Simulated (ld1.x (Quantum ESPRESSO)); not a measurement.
## Building the ultrasoft potential for radium (Ra) (PBE, scalar-relativistic).

Input for ld1.x (Quantum ESPRESSO) 7.5:

```
&input
   title='Ra', zed=88., rel=1, dft='PBE', iswitch=3,
   config='[Rn] 6d0 7s1.75 7p0.25',
   nld=3, rlderiv=3.95, eminld=-5.0, emaxld=5.0, deld=0.02
 /
 &inputp
   pseudotype=3, tm=.true., lloc=-1, rcloc=2.75,
   nlcc=.false.,
   file_pseudopw='Ra.UPF', file_wfcaegen='ae.wfc', file_wfcncgen='nc.wfc', file_beta='beta', file_chi='chi', file_wfcusgen='us.wfc'
 /
6
6S  1  0   2.00   0.00  2.10  2.90  0.0
7S  2  0   1.75   0.00  2.10  2.90  0.0
6P  2  1   6.00   0.00  2.70  3.65  0.0
7P  3  1   0.25   0.00  2.70  3.65  0.0
6D  3  2   0.00   0.00  3.35  3.60  0.0
6D  3  2   0.00   2.40  3.35  3.60  0.0
 &test
   configts(1)='6s2 6p6 6d0 7s1.75 7p0.25'
 /
```

Command:

```bash
ld1.x < Ra.in > Ra.out
```

Output (shortened: banner, matrices, multipoles, cross overlaps and the repeated all-electron block are left out):

```
[... start of the log left out ...]

      Wfc   6D  rcut= 3.312  Using Troullier-Martins method
      Wfc-us  6D rcutus= 3.570  Estimated cut-off energy=     8.82 Ry

      Wfc   6D  rcut= 3.312  Using Troullier-Martins method
      Wfc-us  6D rcutus= 3.570  Estimated cut-off energy=     8.56 Ry

     ------------------- End of pseudopotential generation -------------------

     Computing logarithmic derivative in   3.97066

       Warning: n=2, l=0 expected 1 nodes, found 2
       Setting wfc to zero for this iteration
       (This warning will only be printed once per wavefunction)

       Zero norm: self consistency problem; state:  4 (l=  0, j=0.0)

       Warning: n=1, l=0 expected 0 nodes, found 1
       Setting wfc to zero for this iteration
       (This warning will only be printed once per wavefunction)

       Warning: n=2, l=1 expected 0 nodes, found 1
       Setting wfc to zero for this iteration
       (This warning will only be printed once per wavefunction)

       Zero norm: self consistency problem; state:  4 (l=  0, j=0.0)
       Zero norm: self consistency problem; state:  4 (l=  0, j=0.0)
       Zero norm: self consistency problem; state:  4 (l=  0, j=0.0)
       Zero norm: self consistency problem; state:  4 (l=  0, j=0.0)

 %%%%%%%%%%%%%%%%%%%%%%%%%%%%%%%%%%%%%%%%%%%%%%%%%%%%%%%%%%%%%%%%%%%%%%%%%%%%%%
     Error in routine chargeps (1):
     negative rho
 %%%%%%%%%%%%%%%%%%%%%%%%%%%%%%%%%%%%%%%%%%%%%%%%%%%%%%%%%%%%%%%%%%%%%%%%%%%%%%

     stopping ...
```

The run stopped because the pseudo-density turned negative during the self-consistent test, most likely because a state had been found with a wrong node count and its wave set to zero before.

The run took about 0.67 s on one core of a shared server CPU.
